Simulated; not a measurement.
Species: Lv I. Configuration: [Rn] 5f14 6d10 7s2 7p4 (a chosen configuration; the ground configuration is not known).

Calculated with a radial shooting solver on a logarithmic mesh with Libxc functionals: Dirac Kohn-Sham, BLYP, spin-unpolarised, spherical densities, point nucleus; open shells fill j = l - 1/2 first.

Energy parts (Ry):
total: -105035.6742
kinetic: 163226.5347
electron-nucleus: -303475.0815
Hartree: 36742.9528
exchange-correlation: -1530.0802

Orbitals (lengths in bohr, moments of r in powers of bohr):
1s1/2: occ. 2; eigenvalue (Ry) -15699.20; <r> 0.009004
2s1/2: occ. 2; eigenvalue (Ry) -3251.944; <r> 0.03702
2p1/2: occ. 2; eigenvalue (Ry) -3148.829; <r> 0.02852
2p3/2: occ. 4; eigenvalue (Ry) -2160.029; <r> 0.04282
3s1/2: occ. 2; eigenvalue (Ry) -878.0174; <r> 0.09916
3p1/2: occ. 2; eigenvalue (Ry) -833.4526; <r> 0.09169
3p3/2: occ. 4; eigenvalue (Ry) -592.4688; <r> 0.1172
3d3/2: occ. 4; eigenvalue (Ry) -533.0012; <r> 0.09966
3d5/2: occ. 6; eigenvalue (Ry) -494.3410; <r> 0.1064
4s1/2: occ. 2; eigenvalue (Ry) -255.7062; <r> 0.2132
4p1/2: occ. 2; eigenvalue (Ry) -234.8453; <r> 0.2092
4p3/2: occ. 4; eigenvalue (Ry) -165.3414; <r> 0.2553
4d3/2: occ. 4; eigenvalue (Ry) -136.1730; <r> 0.2463
4d5/2: occ. 6; eigenvalue (Ry) -125.5657; <r> 0.2580
4f5/2: occ. 6; eigenvalue (Ry) -87.39547; <r> 0.2369
4f7/2: occ. 8; eigenvalue (Ry) -84.23814; <r> 0.2424
5s1/2: occ. 2; eigenvalue (Ry) -69.15392; <r> 0.4196
5p1/2: occ. 2; eigenvalue (Ry) -59.90600; <r> 0.4263
5p3/2: occ. 4; eigenvalue (Ry) -39.46866; <r> 0.5148
5d3/2: occ. 4; eigenvalue (Ry) -26.97223; <r> 0.5399
5d5/2: occ. 6; eigenvalue (Ry) -24.19731; <r> 0.5649
5f5/2: occ. 6; eigenvalue (Ry) -9.28096; <r> 0.6351
5f7/2: occ. 8; eigenvalue (Ry) -8.65527; <r> 0.6500
6s1/2: occ. 2; eigenvalue (Ry) -13.98124; <r> 0.8385
6p1/2: occ. 2; eigenvalue (Ry) -10.53410; <r> 0.8889
6p3/2: occ. 4; eigenvalue (Ry) -5.86768; <r> 1.109
6d3/2: occ. 4; eigenvalue (Ry) -2.02758; <r> 1.366
6d5/2: occ. 6; eigenvalue (Ry) -1.62142; <r> 1.462
7s1/2: occ. 2; eigenvalue (Ry) -1.49959; <r> 1.966
7p1/2: occ. 2; eigenvalue (Ry) -0.70731; <r> 2.373
7p3/2: occ. 2; eigenvalue (Ry) -0.25675; <r> 3.492

The highest occupied level is 7p3/2 at -3.493 eV. Summed over all electrons, <r^2> = 96.43 bohr^2, which gives a Langevin (diamagnetic) susceptibility term of -76.4 x 10^-6 cm^3/mol.

Cost: the run behind this took 0.23 s of wall time on one thread (processor not recorded).
